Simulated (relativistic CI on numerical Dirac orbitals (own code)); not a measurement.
Computed by Dirac-Coulomb-Breit CI, separate exchange-only KLI orbitals for each configuration, a model potential for QED, unscaled Slater integrals (own radial code, finite nucleus).

The strongest absorption lines from the ground level of an ion, among the configurations computed and to levels below about 1290 eV (vacuum wavelength in nm, gf): 2.1847 (6.8), 2.1981 (3.8), 2.2856 (1.4), 2.3007 (3), 2.4054 (0.52), 2.7301 (2.2), 2.7335 (0.91), 2.7917 (1).

**Question.** Which ion is it?
A. Mt⁶⁰⁺
B. Rf⁵⁷⁺
C. Mt⁶²⁺
D. Mt⁶⁴⁺

**Answer.** C. Mt⁶²⁺ has 47 electrons and the ground level 4s2 4p6 4d10 4f 2F°_5/2; the strongest line goes to 4s2 4p6 4d9 4f2 2F_5/2. The pattern of lines fixes the number of electrons, and along that sequence the line energies rise steadily with the charge (about as its square where n changes within one kind of shell, about linearly where n is kept but much faster in heavy ions where fine structure, which grows about as Z⁴, sets the gap, and irregularly where shells cross), which fixes Z. Configurations outside the model, such as inner-shell arrays, can give stronger lines. At this charge energies of transitions that change n are usually good to better than 1 %, and those within a shell (Δn = 0) to a few per cent.

LS names give the leading component of a level, which can be under half, so a name can repeat, a term be missing and a line seem to break the LS rules.

The calculation behind this took 1.9 s on one thread (processor not recorded).
